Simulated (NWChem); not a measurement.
System: C₂H₁₀BN; SMILES of its parts B.CNC

NWChem input:

```
start job
memory heap 200 mb stack 900 mb global 1100 mb
geometry units angstroms noautosym nocenter noautoz
  B      0.107118     1.577303     0.000000
  H     -0.375533     2.058246    -1.028030
  H      1.341694     1.574045     0.000000
  H     -0.375533     2.058246     1.028030
  C      0.104191    -0.701761    -1.226236
  N     -0.337372    -0.000814     0.000000
  C      0.104191    -0.701761     1.226236
  H     -0.236623    -1.757785    -1.235929
  H      1.208979    -0.664648    -1.264845
  H     -0.290167    -0.161431    -2.105034
  H     -1.368194     0.016715     0.000000
  H     -0.236623    -1.757785     1.235929
  H      1.208979    -0.664648     1.264845
  H     -0.290167    -0.161431     2.105034
end
basis spherical
  B library def2-svp
  H library def2-svp
  C library def2-svp
  N library def2-svp
end
dft
  xc b3lyp
  iterations 150
end
property
  response 1 0.0773
end
task dft property
```

Excerpt of the output:

```
             Northwest Computational Chemistry Package (NWChem) 7.3.0
             --------------------------------------------------------

                             Geometry "geometry" -> ""
                             -------------------------

 Output coordinates in angstroms (scale by  1.889725989 to convert to a.u.)

  No.       Tag          Charge          X              Y              Z
 ---- ---------------- ---------- -------------- -------------- --------------
    1 B                    5.0000     0.10711800     1.57730300     0.00000000
    2 H                    1.0000    -0.37553300     2.05824600    -1.02803000
    3 H                    1.0000     1.34169400     1.57404500     0.00000000
    4 H                    1.0000    -0.37553300     2.05824600     1.02803000
    5 C                    6.0000     0.10419100    -0.70176100    -1.22623600
    6 N                    7.0000    -0.33737200    -0.00081400     0.00000000
    7 C                    6.0000     0.10419100    -0.70176100     1.22623600
    8 H                    1.0000    -0.23662300    -1.75778500    -1.23592900
    9 H                    1.0000     1.20897900    -0.66464800    -1.26484500
   10 H                    1.0000    -0.29016700    -0.16143100    -2.10503400
   11 H                    1.0000    -1.36819400     0.01671500     0.00000000
   12 H                    1.0000    -0.23662300    -1.75778500     1.23592900
   13 H                    1.0000     1.20897900    -0.66464800     1.26484500
   14 H                    1.0000    -0.29016700    -0.16143100     2.10503400

 Effective nuclear repulsion energy (a.u.)     134.9922924353

                              NWChem Property Module
                              ----------------------

                                 NWChem DFT Module
                                 -----------------

 Summary of "ao basis" -> "ao basis" (spherical)
 ------------------------------------------------------------------------------
       Tag                 Description            Shells   Functions and Types
 ---------------- ------------------------------  ------  ---------------------
 B                          def2-svp                 6       14   3s2p1d
 H                          def2-svp                 3        5   2s1p
 C                          def2-svp                 6       14   3s2p1d
 N                          def2-svp                 6       14   3s2p1d

            General Information
            -------------------
          SCF calculation type: DFT
          Wavefunction type:  closed shell.
          No. of atoms     :    14
          No. of electrons :    34
           Alpha electrons :    17
            Beta electrons :    17
          Charge           :     0
          Spin multiplicity:     1
          Use of symmetry is: off; symmetry adaption is: off
          Maximum number of iterations: 150
          AO basis - number of functions:   106
                     number of shells:    54
          Convergence on energy requested:  1.00D-06
          Convergence on density requested:  1.00D-05
          Convergence on gradient requested:  5.00D-04

              XC Information
              --------------
                         B3LYP Method XC Potential
                     Hartree-Fock (Exact) Exchange  0.200
                        Slater Exchange Functional  0.800 local
                    Becke 1988 Exchange Functional  0.720 non-local
              Lee-Yang-Parr Correlation Functional  0.810
                  VWN I RPA Correlation Functional  0.190 local

             Grid Information
             ----------------
          Grid used for XC integration:  medium
          Radial quadrature: Mura-Knowles
          Angular quadrature: Lebedev.
          Tag              B.-S. Rad. Rad. Pts. Rad. Cut. Ang. Pts.
          ---              ---------- --------- --------- ---------
          B                   0.85       49          10.0       434
          H                   0.35       45          11.0       434
          C                   0.70       49          10.0       434
          N                   0.65       49           8.0       434
          Grid pruning is: on
          Number of quadrature shells:   646
          Spatial weights used:  Erf1

      Superposition of Atomic Density Guess
      -------------------------------------

 Sum of atomic energies:        -158.99058739

      Non-variational initial energy
      ------------------------------

 Total energy =    -161.671986
 1-e energy   =    -478.922275
 2-e energy   =     182.257997
 HOMO         =      -0.378508
 LUMO         =       0.073963

   convergence    iter        energy       DeltaE   RMS-Dens  Diis-err
 ---------------- ----- ----------------- --------- --------- ---------
 d= 0,ls=0.0,diis     1   -161.6577992495 -2.97D+02  7.12D-03  4.24D-01
 d= 0,ls=0.0,diis     2   -161.6901439575 -3.23D-02  3.71D-03  1.95D-01
 d= 0,ls=0.0,diis     3   -161.7090474313 -1.89D-02  1.27D-03  4.69D-02
 d= 0,ls=0.0,diis     4   -161.7140071464 -4.96D-03  3.19D-04  2.52D-03
 d= 0,ls=0.0,diis     5   -161.7143053768 -2.98D-04  5.19D-05  5.66D-05
  Resetting Diis
 d= 0,ls=0.0,diis     6   -161.7143115188 -6.14D-06  1.58D-05  3.96D-06
 d= 0,ls=0.0,diis     7   -161.7143120135 -4.95D-07  6.18D-06  1.77D-07

[...]

 DFT Linear Response polarizability / au
 Frequency  =       0.0773000 / au
 Wavelength =     589.4353558 / nm
              X              Y              Z
 -----------------------------------------------
 X      44.2910640     -0.9417790      0.0000000
 Y      -0.9418375     50.1713604     -0.0000000
 Z       0.0000000     -0.0000000     50.7733423
 -----------------------------------------------
 Eigenvalues =      44.1439126     50.3185119     50.7733423
 Isotropic   =      48.4119222
 Anisotropic =       6.4141206
 -----------------------------------------------

 Magnetic Dipole Response Matrix (nonzero elements):

 Exiting AOResponse driver routine
```

Level: B3LYP/def2-SVP. All runs use the structure optimised with PBE-D3(BJ)/def2-SVP. No frequency run checked for a minimum.
